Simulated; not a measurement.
**Nudged elastic band run: BBrClFH₂**

Input:

```yaml
crystal:
  periodic: [false, false, false]
  atoms:
    - { symbol: B, position_ang: [-0.013813, 0.601524, -0.312726] }
    - { symbol: H, position_ang: [-0.024159, 0.901159, 0.837484] }
    - { symbol: Cl, position_ang: [1.466892, 0.687399, -1.251753] }
    - { symbol: F, position_ang: [-1.110251, 0.225097, -0.905095] }
    - { symbol: Br, position_ang: [0.353483, -2.941033, 1.347107] }
    - { symbol: H, position_ang: [0.480049, -2.485547, 2.674183] }
basis:
  gaussian: { orbitals: def2-SVP }
hamiltonian:
  xc: hf
neb:
  order_check: false
  images: 7
  f_tol: 0.03
  max_iterations: 60
  final_atoms:
    - { symbol: B, position_ang: [0.10597006, -0.64059126, -0.76887732] }
    - { symbol: H, position_ang: [0.1432202, 0.31059229, 2.69449443] }
    - { symbol: Cl, position_ang: [1.47264193, 0.37823317, -1.15110308] }
    - { symbol: F, position_ang: [-1.07323062, -0.10810321, -0.679257] }
    - { symbol: Br, position_ang: [0.29235648, -2.52296151, -0.48356905] }
    - { symbol: H, position_ang: [0.21124295, -0.42857048, 2.77751203] }
  initial_path:
    images:
      - { positions_ang: [[-0.013813, 0.601524, -0.312726], [-0.024159, 0.901159, 0.837484], [1.466892, 0.687399, -1.251753], [-1.110251, 0.225097, -0.905095], [0.353483, -2.941033, 1.347107], [0.480049, -2.485547, 2.674183]] }
      - { positions_ang: [[-0.01215667, 0.45508097, -0.22843263], [-0.01370744, 0.66373555, 1.01883916], [1.49726979, 0.53009852, -1.17143193], [-1.12288353, 0.17900587, -0.83295835], [0.39017778, -2.75013762, 1.17614266], [0.41350107, -2.08918429, 2.42704108]] }
      - { positions_ang: [[-0.01050033, 0.30863794, -0.14413925], [-0.00325588, 0.42631209, 1.20019433], [1.52764758, 0.37279804, -1.09111086], [-1.13551606, 0.13291474, -0.76082169], [0.42687256, -2.55924224, 1.00517832], [0.34695313, -1.69282158, 2.17989915]] }
      - { positions_ang: [[-0.008844, 0.16219491, -0.05984588], [0.00719568, 0.18888864, 1.38154949], [1.55802537, 0.21549755, -1.01078978], [-1.14814859, 0.08682362, -0.68868504], [0.46356733, -2.36834686, 0.83421398], [0.2804052, -1.29645886, 1.93275723]] }
      - { positions_ang: [[-0.00718766, 0.01575188, 0.02444749], [0.01764724, -0.04853482, 1.56290466], [1.58840317, 0.05819707, -0.93046871], [-1.16078112, 0.04073249, -0.61654838], [0.50026211, -2.17745147, 0.66324963], [0.21385726, -0.90009615, 1.68561531]] }
      - { positions_ang: [[0.02110177, -0.1483339, -0.17388371], [0.04904048, 0.04124696, 1.8458021], [1.55946286, 0.1382061, -0.98562731], [-1.13889349, 0.00352356, -0.63222554], [0.44828571, -2.26382898, 0.37654496], [0.21320368, -0.78221473, 1.95858949]] }
      - { positions_ang: [[0.0493912, -0.31241969, -0.37221491], [0.08043372, 0.13102874, 2.12869954], [1.53052255, 0.21821512, -1.0407859], [-1.11700587, -0.03368536, -0.64790269], [0.3963093, -2.35020649, 0.08984029], [0.2125501, -0.66433332, 2.23156367]] }
      - { positions_ang: [[0.07768063, -0.47650548, -0.57054612], [0.11182696, 0.22081052, 2.41159699], [1.50158224, 0.29822415, -1.09594449], [-1.09511825, -0.07089429, -0.66357985], [0.34433289, -2.436584, -0.19686438], [0.21189652, -0.5464519, 2.50453785]] }
      - { positions_ang: [[0.10597006, -0.64059126, -0.76887732], [0.1432202, 0.31059229, 2.69449443], [1.47264193, 0.37823317, -1.15110308], [-1.07323062, -0.10810321, -0.679257], [0.29235648, -2.52296151, -0.48356905], [0.21124295, -0.42857048, 2.77751203]] }
```

Launched with:

```bash
$ dft run input.yaml --threads 1 --pin off --max-ram 2048MiB --backend cpu --events-out ev --progress --plain --runs-dir out
```

Output, in part (warnings, iteration lines):

```
NEB end point (image 0): max|allowed force component| = 2.085e-2 eV/Å (the criterion of neb.relax_end_points is 1.000e-2)
NEB end point (image 8): max|allowed force component| = 3.004e-3 eV/Å (the criterion of neb.relax_end_points is 1.000e-2)
NEB iter   1: max|band force component| = 4.786e0 eV/Å  barrier→ = 3.9433 eV  barrier← = 4.1151 eV  Δτ_max = 0.2000 Å  (327 SCF iters)
NEB iter   2: max|band force component| = 2.769e0 eV/Å  barrier→ = 2.5983 eV  barrier← = 2.7701 eV  Δτ_max = 0.1997 Å  (261 SCF iters)
NEB iter   3: max|band force component| = 2.524e0 eV/Å  barrier→ = 2.1903 eV  barrier← = 2.3621 eV  Δτ_max = 0.2000 Å  (246 SCF iters)
NEB iter   4: max|band force component| = 5.529e0 eV/Å  barrier→ = 2.0468 eV  barrier← = 2.2186 eV  Δτ_max = 0.1003 Å  (246 SCF iters)
NEB iter   5: max|band force component| = 1.564e0 eV/Å  barrier→ = 2.0226 eV  barrier← = 2.1944 eV  Δτ_max = 0.1965 Å  (231 SCF iters)
NEB iter   6: max|band force component| = 3.520e0 eV/Å  barrier→ = 1.9961 eV  barrier← = 2.1679 eV  Δτ_max = 0.1013 Å  (236 SCF iters)
NEB iter   7: max|band force component| = 1.584e0 eV/Å  barrier→ = 1.9709 eV  barrier← = 2.1427 eV  Δτ_max = 0.0505 Å  (242 SCF iters)
NEB iter   8: max|band force component| = 6.548e-1 eV/Å  barrier→ = 1.9361 eV  barrier← = 2.1079 eV  Δτ_max = 0.0586 Å  (238 SCF iters)
NEB iter   9: max|band force component| = 5.072e-1 eV/Å  barrier→ = 1.9002 eV  barrier← = 2.0720 eV  Δτ_max = 0.0997 Å  (237 SCF iters)
NEB iter  10: max|band force component| = 1.417e0 eV/Å  barrier→ = 1.9281 eV  barrier← = 2.0999 eV  Δτ_max = 0.0508 Å  (238 SCF iters)
NEB iter  11: max|band force component| = 9.335e-1 eV/Å  barrier→ = 1.8931 eV  barrier← = 2.0649 eV  Δτ_max = 0.0497 Å  (238 SCF iters)
NEB iter  12: max|band force component| = 6.905e-1 eV/Å  barrier→ = 1.8573 eV  barrier← = 2.0291 eV  Δτ_max = 0.0249 Å  (236 SCF iters)
NEB iter  13: max|band force component| = 5.517e-1 eV/Å  barrier→ = 1.8489 eV  barrier← = 2.0207 eV  Δτ_max = 0.0124 Å  (241 SCF iters)
NEB iter  14: max|band force component| = 1.118e0 eV/Å  barrier→ = 1.8618 eV  barrier← = 2.0336 eV  CI = image 4  Δτ_max = 0.0250 Å  (246 SCF iters)
NEB iter  15: max|band force component| = 8.180e-1 eV/Å  barrier→ = 1.9020 eV  barrier← = 2.0738 eV  CI = image 4  Δτ_max = 0.0503 Å  (243 SCF iters)
NEB iter  16: max|band force component| = 3.339e-1 eV/Å  barrier→ = 1.9461 eV  barrier← = 2.1179 eV  CI = image 4  Δτ_max = 0.0992 Å  (242 SCF iters)
NEB iter  17: max|band force component| = 2.312e0 eV/Å  barrier→ = 1.9494 eV  barrier← = 2.1212 eV  CI = image 4  Δτ_max = 0.0497 Å  (233 SCF iters)
NEB iter  18: max|band force component| = 9.517e-1 eV/Å  barrier→ = 1.9482 eV  barrier← = 2.1200 eV  CI = image 4  Δτ_max = 0.0993 Å  (240 SCF iters)
NEB iter  19: max|band force component| = 8.462e-1 eV/Å  barrier→ = 1.9472 eV  barrier← = 2.1190 eV  CI = image 4  Δτ_max = 0.0497 Å  (242 SCF iters)
NEB iter  20: max|band force component| = 8.798e-1 eV/Å  barrier→ = 1.9469 eV  barrier← = 2.1187 eV  CI = image 4  Δτ_max = 0.0501 Å  (240 SCF iters)
NEB iter  21: max|band force component| = 6.719e-1 eV/Å  barrier→ = 1.9468 eV  barrier← = 2.1186 eV  CI = image 4  Δτ_max = 0.0252 Å  (239 SCF iters)
NEB iter  22: max|band force component| = 5.004e-1 eV/Å  barrier→ = 1.9467 eV  barrier← = 2.1185 eV  CI = image 4  Δτ_max = 0.0248 Å  (243 SCF iters)
NEB iter  23: max|band force component| = 1.463e-1 eV/Å  barrier→ = 1.9467 eV  barrier← = 2.1185 eV  CI = image 4  Δτ_max = 0.0495 Å  (240 SCF iters)
NEB iter  24: max|band force component| = 2.193e-1 eV/Å  barrier→ = 1.9466 eV  barrier← = 2.1184 eV  CI = image 4  Δτ_max = 0.0249 Å  (242 SCF iters)
NEB iter  25: max|band force component| = 5.151e-1 eV/Å  barrier→ = 1.9466 eV  barrier← = 2.1184 eV  CI = image 4  Δτ_max = 0.0125 Å  (243 SCF iters)
NEB iter  26: max|band force component| = 2.158e-1 eV/Å  barrier→ = 1.9466 eV  barrier← = 2.1184 eV  CI = image 4  Δτ_max = 0.0248 Å  (236 SCF iters)
NEB iter  27: max|band force component| = 8.088e-2 eV/Å  barrier→ = 1.9466 eV  barrier← = 2.1184 eV  CI = image 4  Δτ_max = 0.0490 Å  (234 SCF iters)
NEB iter  28: max|band force component| = 7.325e-1 eV/Å  barrier→ = 1.9466 eV  barrier← = 2.1184 eV  CI = image 4  Δτ_max = 0.0247 Å  (234 SCF iters)
NEB iter  29: max|band force component| = 3.388e-1 eV/Å  barrier→ = 1.9466 eV  barrier← = 2.1184 eV  CI = image 4  Δτ_max = 0.0249 Å  (245 SCF iters)
NEB iter  30: max|band force component| = 7.042e-1 eV/Å  barrier→ = 1.9466 eV  barrier← = 2.1184 eV  CI = image 4  Δτ_max = 0.0124 Å  (240 SCF iters)
NEB iter  31: max|band force component| = 2.594e-1 eV/Å  barrier→ = 1.9466 eV  barrier← = 2.1184 eV  CI = image 4  Δτ_max = 0.0248 Å  (237 SCF iters)
NEB iter  32: max|band force component| = 8.442e-2 eV/Å  barrier→ = 1.9466 eV  barrier← = 2.1184 eV  CI = image 4  Δτ_max = 0.0494 Å  (237 SCF iters)
NEB iter  33: max|band force component| = 1.527e-1 eV/Å  barrier→ = 1.9466 eV  barrier← = 2.1184 eV  CI = image 4  Δτ_max = 0.0248 Å  (235 SCF iters)
NEB iter  34: max|band force component| = 4.420e-2 eV/Å  barrier→ = 1.9466 eV  barrier← = 2.1184 eV  CI = image 4  Δτ_max = 0.0272 Å  (235 SCF iters)
NEB iter  35: max|band force component| = 3.080e-2 eV/Å  barrier→ = 1.9466 eV  barrier← = 2.1184 eV  CI = image 4  Δτ_max = 0.0493 Å  (236 SCF iters)
NEB iter  36: max|band force component| = 1.408e0 eV/Å  barrier→ = 1.9466 eV  barrier← = 2.1184 eV  CI = image 4  Δτ_max = 0.0248 Å  (237 SCF iters)
NEB iter  37: max|band force component| = 6.125e-1 eV/Å  barrier→ = 1.9466 eV  barrier← = 2.1184 eV  CI = image 4  Δτ_max = 0.0496 Å  (234 SCF iters)
NEB iter  38: max|band force component| = 2.499e-1 eV/Å  barrier→ = 1.9466 eV  barrier← = 2.1184 eV  CI = image 4  Δτ_max = 0.0988 Å  (235 SCF iters)
NEB iter  39: max|band force component| = 3.229e-1 eV/Å  barrier→ = 1.9466 eV  barrier← = 2.1184 eV  CI = image 4  Δτ_max = 0.0487 Å  (234 SCF iters)
NEB iter  40: max|band force component| = 6.761e-2 eV/Å  barrier→ = 1.9466 eV  barrier← = 2.1184 eV  CI = image 4  Δτ_max = 0.0493 Å  (234 SCF iters)
NEB iter  41: max|band force component| = 9.266e-1 eV/Å  barrier→ = 1.9466 eV  barrier← = 2.1184 eV  CI = image 4  Δτ_max = 0.0237 Å  (235 SCF iters)
NEB iter  42: max|band force component| = 3.414e-1 eV/Å  barrier→ = 1.9466 eV  barrier← = 2.1184 eV  CI = image 4  Δτ_max = 0.0495 Å  (233 SCF iters)
NEB iter  43: max|band force component| = 3.054e-1 eV/Å  barrier→ = 1.9466 eV  barrier← = 2.1184 eV  CI = image 4  Δτ_max = 0.0495 Å  (242 SCF iters)
NEB iter  44: max|band force component| = 6.415e-1 eV/Å  barrier→ = 1.9466 eV  barrier← = 2.1184 eV  CI = image 4  Δτ_max = 0.0248 Å  (242 SCF iters)
NEB iter  45: max|band force component| = 2.234e-1 eV/Å  barrier→ = 1.9466 eV  barrier← = 2.1184 eV  CI = image 4  Δτ_max = 0.0495 Å  (241 SCF iters)
NEB iter  46: max|band force component| = 5.480e-1 eV/Å  barrier→ = 1.9466 eV  barrier← = 2.1184 eV  CI = image 4  Δτ_max = 0.0241 Å  (241 SCF iters)
NEB iter  47: max|band force component| = 2.326e-1 eV/Å  barrier→ = 1.9466 eV  barrier← = 2.1184 eV  CI = image 4  Δτ_max = 0.0444 Å  (235 SCF iters)
NEB iter  48: max|band force component| = 8.785e-1 eV/Å  barrier→ = 1.9466 eV  barrier← = 2.1184 eV  CI = image 4  Δτ_max = 0.0223 Å  (235 SCF iters)
NEB iter  49: max|band force component| = 1.159e0 eV/Å  barrier→ = 1.9466 eV  barrier← = 2.1184 eV  CI = image 4  Δτ_max = 0.0111 Å  (235 SCF iters)
NEB iter  50: max|band force component| = 5.725e-1 eV/Å  barrier→ = 1.9466 eV  barrier← = 2.1184 eV  CI = image 4  Δτ_max = 0.0222 Å  (236 SCF iters)
NEB iter  51: max|band force component| = 3.306e-1 eV/Å  barrier→ = 1.9466 eV  barrier← = 2.1184 eV  CI = image 4  Δτ_max = 0.0221 Å  (236 SCF iters)
NEB iter  52: max|band force component| = 8.568e-2 eV/Å  barrier→ = 1.9466 eV  barrier← = 2.1184 eV  CI = image 4  Δτ_max = 0.0295 Å  (233 SCF iters)
NEB iter  53: max|band force component| = 2.201e-1 eV/Å  barrier→ = 1.9466 eV  barrier← = 2.1184 eV  CI = image 4  Δτ_max = 0.0147 Å  (237 SCF iters)
NEB iter  54: max|band force component| = 4.596e-2 eV/Å  barrier→ = 1.9466 eV  barrier← = 2.1184 eV  CI = image 4  Δτ_max = 0.0297 Å  (233 SCF iters)
NEB iter  55: max|band force component| = 1.254e0 eV/Å  barrier→ = 1.9466 eV  barrier← = 2.1184 eV  CI = image 4  Δτ_max = 0.0147 Å  (234 SCF iters)
NEB iter  56: max|band force component| = 3.915e-1 eV/Å  barrier→ = 1.9466 eV  barrier← = 2.1184 eV  CI = image 4  Δτ_max = 0.0295 Å  (236 SCF iters)
NEB iter  57: max|band force component| = 4.412e-1 eV/Å  barrier→ = 1.9466 eV  barrier← = 2.1184 eV  CI = image 4  Δτ_max = 0.0146 Å  (244 SCF iters)
NEB iter  58: max|band force component| = 1.161e-1 eV/Å  barrier→ = 1.9466 eV  barrier← = 2.1184 eV  CI = image 4  Δτ_max = 0.0294 Å  (243 SCF iters)
NEB iter  59: max|band force component| = 4.085e-1 eV/Å  barrier→ = 1.9466 eV  barrier← = 2.1184 eV  CI = image 4  Δτ_max = 0.0148 Å  (243 SCF iters)
NEB iter  60: max|band force component| = 1.237e-1 eV/Å  barrier→ = 1.9466 eV  barrier← = 2.1184 eV  CI = image 4  Δτ_max = 0.0295 Å  (236 SCF iters)
Error: NEB band did not converge after 60 iterations: max|band force component| = 1.24e-1 eV/Å (threshold 3.0e-2); raise `neb.max_iterations` in a new run, which can start from the last band evaluated (`neb.initial_path`, with `crystal.atoms` and `neb.final_atoms` set to its first and last images), …
```

The run ended unconverged. The band didn't meet its force threshold, so its energies are provisional: the largest band force was still 0.12 eV/Å, and over the last iterations the top stayed at 1.95 eV. The orbitals stay closed-shell, which can raise the energy where a bond breaks towards radicals; this wasn't checked here.

Final band (atoms are numbered from 1 in the order of the input):

| image | path coordinate (Å) | energy (kcal/mol) | B1–H2 (Å) | Br5–H6 (Å) | B1–Br5 (Å) |
| --- | --- | --- | --- | --- | --- |
| 0 | 0.00 | 0.0 | 1.19 | 1.41 | 3.93 |
| 1 | 0.71 | 0.4 | 1.19 | 1.41 | 3.67 |
| 2 | 1.42 | 2.3 | 1.19 | 1.41 | 3.43 |
| 3 | 2.14 | 11.8 | 1.19 | 1.42 | 2.92 |
| 4 | 2.85 | 44.9 | 1.31 | 1.72 | 2.32 |
| 5 | 3.52 | 15.5 | 1.82 | 2.27 | 1.99 |
| 6 | 4.18 | 0.0 | 2.44 | 2.83 | 1.92 |
| 7 | 4.86 | -3.6 | 3.01 | 3.42 | 1.92 |
| 8 | 5.53 | -4.0 | 3.59 | 3.88 | 1.91 |

The run took 12 min on 1 thread of Arm Neoverse V1, with other jobs on the host, peak memory 0.2 GiB.
